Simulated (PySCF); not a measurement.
Compound: ZrCp2Cl2, C₁₀H₁₀Cl₂Zr (singlet state).
Bonds: Zr1–C2, Zr1–C3, Zr1–C4, Zr1–C5, Zr1–C6, Zr1–C12, Zr1–C13, Zr1–C14, Zr1–C15, Zr1–C16, Zr1–Cl22, Zr1–Cl23, C2–C3, C2–C6, C3–C4, C4–C5, C5–C6, C12–C13, C12–C16, C13–C14, C14–C15, C15–C16. Hydrogens: H7 on C2; H8 on C3; H9 on C4; H10 on C5; H11 on C6; H17 on C12; H18 on C13; H19 on C14; H20 on C15; H21 on C16.

Method: PySCF, PBE0-D3(BJ)/def2-SVP geometry optimisation, gas phase, def2 core potentials past Kr; density fitting, grid level 1; the optimiser is geomeTRIC in internal coordinates, started from a GFN2-xTB structure with every atom displaced at random (about 0.03 Å).

Step 1: E = -36829.2347 eV
```
atom  x, y, z in Å  |  force x, y, z in eV/Å
Zr1     0.7456   -0.0796    0.0222   -0.268   0.603  -0.562
C2     -1.3649    0.2123    1.4521   -0.544   0.122  -0.098
C3     -0.4623    1.1957    1.8570    1.547  -0.257   0.589
C4      0.6882    0.5215    2.4135   -1.020   0.163   0.573
C5      0.4358   -0.8698    2.3717    0.403   0.655   0.471
C6     -0.8052   -1.0571    1.7294   -0.181  -0.424   0.128
H7     -2.3640    0.4120    1.0624    0.122  -0.142  -0.205
H8     -0.5231    2.2833    1.8474   -0.307  -0.026  -0.300
H9      1.4662    1.0367    2.9719    0.335  -0.115  -0.324
H10     1.0723   -1.6253    2.8294    0.020  -0.118  -0.289
H11    -1.2946   -2.0228    1.6158   -0.035  -0.012  -0.250
C12    -1.1743   -0.6077   -1.5343   -0.300   0.776  -0.250
C13    -0.0354   -1.1627   -2.1264    0.839  -0.166   0.003
C14     0.8541   -0.1084   -2.4843   -0.210  -0.376  -0.326
C15     0.2129    1.1093   -2.2035   -0.603   0.368   0.280
C16    -1.0262    0.8258   -1.5848   -0.126  -0.958  -0.235
H17    -2.0867   -1.1362   -1.2516    0.190  -0.014   0.208
H18     0.2010   -2.2193   -2.2428   -0.089  -0.048   0.031
H19     1.8204   -0.2352   -2.9595    0.193  -0.001   0.028
H20     0.5390    2.1247   -2.4203    0.346  -0.093   0.065
H21    -1.8386    1.5169   -1.3720    0.198   0.229   0.291
Cl22    2.3964    1.7057    0.0094   -0.245  -0.109   0.065
Cl23    2.4009   -1.8299   -0.0244   -0.262  -0.058   0.108
```

Step 2: E = -36829.4054 eV
```
atom  x, y, z in Å  |  force x, y, z in eV/Å
Zr1     0.7321   -0.0729    0.0190   -0.199   0.397  -0.423
C2     -1.3711    0.2132    1.4389   -0.150  -0.066  -0.037
C3     -0.4475    1.1890    1.8544    0.223   0.207   0.046
C4      0.6682    0.5316    2.4252   -0.034   0.006   0.772
C5      0.4301   -0.8537    2.3777    0.061   0.021   0.176
C6     -0.8130   -1.0617    1.7231    0.049   0.065   0.190
H7     -2.3577    0.4061    1.0082    0.221  -0.068  -0.050
H8     -0.5189    2.2740    1.8077   -0.236   0.022  -0.206
H9      1.4834    1.0455    2.9382    0.114  -0.176  -0.299
H10     1.0834   -1.6156    2.7950    0.044  -0.113  -0.154
H11    -1.2882   -2.0293    1.5718   -0.009  -0.020  -0.145
C12    -1.1760   -0.6013   -1.5281    0.012   0.049  -0.251
C13    -0.0274   -1.1684   -2.1205    0.291   0.099   0.105
C14     0.8462   -0.1115   -2.4939   -0.259  -0.015  -0.138
C15     0.2031    1.1128   -2.1934   -0.214  -0.121   0.158
C16    -1.0293    0.8172   -1.5679   -0.116  -0.322  -0.259
H17    -2.0710   -1.1352   -1.2069    0.134  -0.028   0.138
H18     0.2095   -2.2259   -2.2246   -0.099  -0.039   0.010
H19     1.8205   -0.2346   -2.9570    0.130   0.027   0.017
H20     0.5620    2.1200   -2.3853    0.228  -0.005   0.027
H21    -1.8162    1.5220   -1.3012    0.188   0.113   0.178
Cl22    2.3638    1.7172    0.0139   -0.132  -0.049   0.057
Cl23    2.3713   -1.8489   -0.0160   -0.248   0.017   0.087
```

Step 3: E = -36829.5113 eV
```
atom  x, y, z in Å  |  force x, y, z in eV/Å
Zr1     0.7117   -0.0621    0.0144   -0.149   0.224  -0.149
C2     -1.3704    0.2136    1.4252    0.205  -0.135   0.073
C3     -0.4478    1.1991    1.8493   -0.210  -0.028  -0.084
C4      0.6482    0.5398    2.4567    0.253   0.122   0.299
C5      0.4283   -0.8451    2.3921   -0.228  -0.168  -0.082
C6     -0.8132   -1.0602    1.7248    0.125   0.216   0.091
H7     -2.3319    0.3912    0.9426    0.080   0.008   0.041
H8     -0.5463    2.2788    1.7394   -0.056  -0.019  -0.013
H9      1.5132    1.0383    2.8958   -0.010  -0.081  -0.106
H10     1.1031   -1.6211    2.7468    0.007  -0.002  -0.001
H11    -1.2696   -2.0286    1.5237   -0.003  -0.014  -0.026
C12    -1.1801   -0.6003   -1.5247    0.216  -0.385  -0.159
C13    -0.0235   -1.1708   -2.1163   -0.151   0.134   0.107
C14     0.8305   -0.1117   -2.5077   -0.007   0.139   0.019
C15     0.1944    1.1142   -2.1815    0.119  -0.319  -0.035
C16    -1.0335    0.8081   -1.5566   -0.105   0.258  -0.126
H17    -2.0450   -1.1451   -1.1495    0.031  -0.026   0.037
H18     0.2081   -2.2303   -2.2083   -0.072  -0.022  -0.026
H19     1.8171   -0.2273   -2.9540    0.006   0.033   0.013
H20     0.6035    2.1090   -2.3401    0.013   0.011   0.003
H21    -1.7736    1.5328   -1.2187    0.054   0.011   0.044
Cl22    2.3182    1.7358    0.0190    0.019   0.033   0.048
Cl23    2.3160   -1.8683    0.0058   -0.136   0.009   0.030
```

Q: Estimate the geometry and energy of step 4. (The exact step hangs on the optimiser's Hessian estimate; all steps are aligned on step 3, rigid shifts and turns removed.)

A: E = -36829.5283 eV, largest force 0.304 eV/Å
```
atom  x, y, z in Å  |  force x, y, z in eV/Å
Zr1     0.7048   -0.0571    0.0126   -0.172   0.242  -0.064
C2     -1.3659    0.2119    1.4314    0.107  -0.050   0.002
C3     -0.4493    1.2002    1.8561   -0.119  -0.008  -0.042
C4      0.6477    0.5439    2.4710    0.136   0.056   0.056
C5      0.4259   -0.8413    2.3996   -0.058  -0.171  -0.043
C6     -0.8106   -1.0577    1.7310    0.082   0.055   0.036
H7     -2.3225    0.3864    0.9429   -0.005   0.032   0.021
H8     -0.5590    2.2771    1.7343   -0.017   0.007   0.023
H9      1.5262    1.0351    2.8863   -0.002  -0.025  -0.024
H10     1.1050   -1.6199    2.7402    0.008   0.007   0.033
H11    -1.2626   -2.0266    1.5188    0.004   0.003   0.008
C12    -1.1805   -0.6046   -1.5335    0.136  -0.157  -0.061
C13    -0.0244   -1.1699   -2.1225   -0.103   0.011   0.059
C14     0.8288   -0.1113   -2.5141    0.080   0.042   0.047
C15     0.1945    1.1104   -2.1851    0.098  -0.146  -0.043
C16    -1.0371    0.8086   -1.5655   -0.038   0.112  -0.039
H17    -2.0361   -1.1553   -1.1460    0.000  -0.012   0.008
H18     0.2013   -2.2307   -2.2167   -0.046  -0.009  -0.024
H19     1.8189   -0.2233   -2.9538   -0.007   0.019  -0.002
H20     0.6155    2.1016   -2.3370   -0.030   0.023  -0.001
H21    -1.7637    1.5392   -1.2121    0.006  -0.012   0.014
Cl22    2.3087    1.7452    0.0264    0.013   0.009   0.027
Cl23    2.2915   -1.8723    0.0140   -0.072  -0.026   0.010
```

The energy changes by -0.0170 eV. The first-order estimate −F·Δx gives -0.0239 eV and the mean of the old and new forces, exact on a quadratic surface, -0.0158 eV. The step makes an angle of 66° with the force vector and moves no atom by more than 0.026 Å.

The cost below is that of the whole optimisation. Time: 12 min wall, 17 min CPU; peak memory 1.7 GiB. Hardware: Arm Neoverse V1, 2 threads, shared host.
